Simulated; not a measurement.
Isolated molecules relaxed with PBE0-D4/def2-TZVP; ΔE leaves out vibrations. CBS: MP2 limit from def2 TZ/QZ plus the TZ coupled-cluster correction, frozen cores. DFT in def2-TZVPP. B3LYP here is the variant with VWN-RPA as its local correlation; programs differ in this. Elements past krypton have def2 core potentials. For Sb outer-core shells are correlated without core-valence functions, which leaves a few kJ/mol of doubt a bond. One conformer a species, not always the lowest.

`[CH3][Sb]([CH3])[OH]` + `NC1N[SiH2]1` → `[CH3][Sb]([NH2])[OH]` + `CC1N[SiH2]1`  (redistribution)

Is it downhill or uphill in electronic energy at CCSD(T)/CBS, and by how much? (An estimate is asked.)

The calculation gave: Downhill: ΔE = -45.1 kJ/mol.

What do these levels give: PBE-D4, PBE0-D4, ωB97M-V, B3LYP, HF/def2-TZVPP, MP2/def2-TZVPP, SCS-MP2/def2-TZVPP, CCSD/def2-TZVPP, CCSD(T)/def2-TZVPP, MP2/def2-QZVPP, SCS-MP2/def2-QZVPP, MP2/CBS(def2)? (Estimate.)

Computed: PBE-D4 -39.5, PBE0-D4 -39.8, ωB97M-V -43.3, B3LYP -43.0, HF/def2-TZVPP -45.7, MP2/def2-TZVPP -45.1, SCS-MP2/def2-TZVPP -45.6, CCSD/def2-TZVPP -42.9, CCSD(T)/def2-TZVPP -42.6, MP2/def2-QZVPP -47.0, SCS-MP2/def2-QZVPP -47.4, MP2/CBS(def2) -47.6 kJ/mol.

Largest T1 diagnostic among the species: 0.014.

Wall times of runs on species here (10 to 11 atoms): PBE-D4/def2-TZVPP single point (4 runs), 2 to 3.9 s each; B97M-V/def2-TZVPP single point (3 runs), 7 to 15 s each; PBE0-D4/def2-TZVP relaxation (4 runs), 21 to 39 s each; CCSD(T)/def2-TZVPP single point (4 runs), 98 s to 8 min each. They ran on 2 to 4 threads of Arm Neoverse V1 or Arm Neoverse V2. The hosts were shared with other jobs. The program was a development build.
